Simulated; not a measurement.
Results of a calculation; reference values are marked as such.
All-electron atom: Fm4+ in [Rn] 5f9 6d1 (not the ground configuration). Code: a radial shooting solver on a logarithmic mesh with Libxc functionals. Model: scalar-relativistic Kohn-Sham, PBEsol, spin-polarised, spherical densities, point nucleus; open shells are filled with parallel spins first (spin-orbit coupling, left out, can overturn this in heavy ions).

Unscreened Slater integrals over Kohn-Sham orbitals (hartree). They are taken over the spin-up orbitals. Empty in this configuration: 7s.

integral,value
"F0(6d,6d)",0.44490
"F2(6d,6d)",0.24236
"F4(6d,6d)",0.16423
"F0(6d,5f)",0.54245
"F2(6d,5f)",0.18061
"F4(6d,5f)",0.095273
"G1(6d,5f)",0.083175
"G3(6d,5f)",0.068679
"G5(6d,5f)",0.053692
"F0(6d,6p)",0.50356
"F2(6d,6p)",0.25132
"G1(6d,6p)",0.28081
"G3(6d,6p)",0.17812
"F0(6d,6s)",0.52791
"G2(6d,6s)",0.14017
"F0(6d,7s)",0.37609
"G2(6d,7s)",0.12979
"F0(5f,5f)",0.90942
"F2(5f,5f)",0.45839
"F4(5f,5f)",0.30193
"F6(5f,5f)",0.22269
"F0(5f,6p)",0.69744
"F2(5f,6p)",0.30156
"G2(5f,6p)",0.17849
"G4(5f,6p)",0.13582
"F0(5f,6s)",0.80349
"G3(5f,6s)",0.23935
"F0(5f,7s)",0.42594
"G3(5f,7s)",0.026849
"F0(6p,6p)",0.60906
"F2(6p,6p)",0.33509
"F0(6p,6s)",0.66343
"G1(6p,6s)",0.40820
"F0(6p,7s)",0.40393
"G1(6p,7s)",0.049107
"F0(6s,6s)",0.74463
"F0(6s,7s)",0.41631
"G0(6s,7s)",0.021446
"F0(7s,7s)",0.33957

Derived for the open shells (J is the average intra-shell exchange parameter used in DFT+U). 5f: F4/F2 = 0.659, F6/F2 = 0.486, J = (286 F2 + 195 F4 + 250 F6)/6435 = 0.03817 hartree. 6d: Racah B = F2/49 - 5 F4/441 = 0.003084 hartree, C = 35 F4/441 = 0.01303 hartree, C/B = 4.23, F4/F2 = 0.678, J = (F2 + F4)/14 = 0.02904 hartree.

The calculation behind this took 0.55 s on one thread (processor not recorded).
